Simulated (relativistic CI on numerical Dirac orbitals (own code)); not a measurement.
## Slater and spin-orbit integrals, Mc⁷⁸⁺

Computed by Dirac-Coulomb-Breit CI, orbitals from a KLI potential per configuration, model QED, unscaled Slater integrals (own radial code, finite nucleus).

Slater integrals F^k, G^k are unscaled and averaged over j, outside the closed core [Ar] 3d10; ζ comes from projecting the Hamiltonian with its Breit term on Σ l·s of the shell.

- 4s²4p⁶4d: ζ(4d) = 601590 cm⁻¹; <r>(4d) = 0.2228, <r^2>(4d) = 0.05701 (bohr units).
- 4s²4p⁶4f: ζ(4f) = 138050 cm⁻¹; <r>(4f) = 0.2024, <r^2>(4f) = 0.04601 (bohr units).
- 4s²4p⁵4d²: ζ(4p) = 5.8492e+06, F^2(4d,4d) = 442460, F^4(4d,4d) = 301320, F^2(4p,4d) = 440530, G^1(4p,4d) = 533330, G^3(4p,4d) = 341940, ζ(4d) = 600860 cm⁻¹; <r>(4p) = 0.2198, <r^2>(4p) = 0.05537, <r>(4d) = 0.2228, <r^2>(4d) = 0.05701 (bohr units).

(1) Give the Racah parameters of the d shell in 4s²4p⁵4d².

Averages of the first 10 configurations, taken without configuration mixing, which lowers the lowest level and can move excited configurations by several eV; other configurations of the list can lie among them:

| Configuration | Parity | States | Average energy above the lowest level (eV) |
| --- | --- | --- | --- |
| 4s²4p⁶4d | even | 10 | 114.2 |
| 4s²4p⁶4f | odd | 14 | 595.1 |
| 4s²4p⁵4d² | odd | 270 | 915.4 |
| 4s²4p⁵4d4f | even | 840 | 1391.8 |
| 4s4p⁶4d² | even | 90 | 1889.5 |
| 4s4p⁶4d4f | odd | 280 | 2365.9 |
| 4s²4p⁶5s | even | 2 | 1696.0 |
| 4s²4p⁶5p | odd | 6 | 2138.7 |
| 4p⁶4d³ | even | 120 | 3674.3 |
| 4p⁵4d⁴ | odd | 1260 | 4470.8 |

Results:

(1) B = F²/49 − 5F⁴/441 = 5613 cm⁻¹ and C = 35F⁴/441 = 23915 cm⁻¹.

Run time: the run behind this took 2.2 s of wall time on one thread of AMD EPYC 7R43 (Zen 3). The host was shared with other jobs.
